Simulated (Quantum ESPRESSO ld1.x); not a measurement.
Values are calculated unless marked as measured or tabulated.
These are the eigenvalues of the occupied orbitals of an atom or ion with whole-number occupations (eV). Level of theory: scalar-relativistic Kohn-Sham, LDA (Slater exchange, Perdew-Zunger correlation), spin-polarised, spherical densities, point nucleus (ld1.x of Quantum ESPRESSO 7.5).

1s up: -118233
1s down: -118233
2s up: -23905.6
2s down: -23904.2
2p up: -20228.9
2p down: -20227.7
3s up: -7654.52
3s down: -7653.61
3p up: -6629.58
3p down: -6628.61
3d up: -5757.29
3d down: -5756.05
4s up: -3351.65
4s down: -3348.88
4p up: -2985.38
4p down: -2982.68
4d up: -2642.34
4d down: -2639.62

Which element is it, and in what charge state? The configuration may be excited. Open shells, if any, are filled with parallel spins first.

Answer. Z = 92, uranium, charge +47: U47+ in [Kr] 4d9. The list shows which subshells hold electrons but not how many an open one holds; the 1s level, -4345 hartree, gives Z - s = 93.2 by -(Z - s)^2/2, which with screening and relativity narrows Z to a few neighbours, and the depths of the outer levels then fix element, charge and occupations together.

The run behind this took 0.75 s of wall time on one thread (processor not recorded).
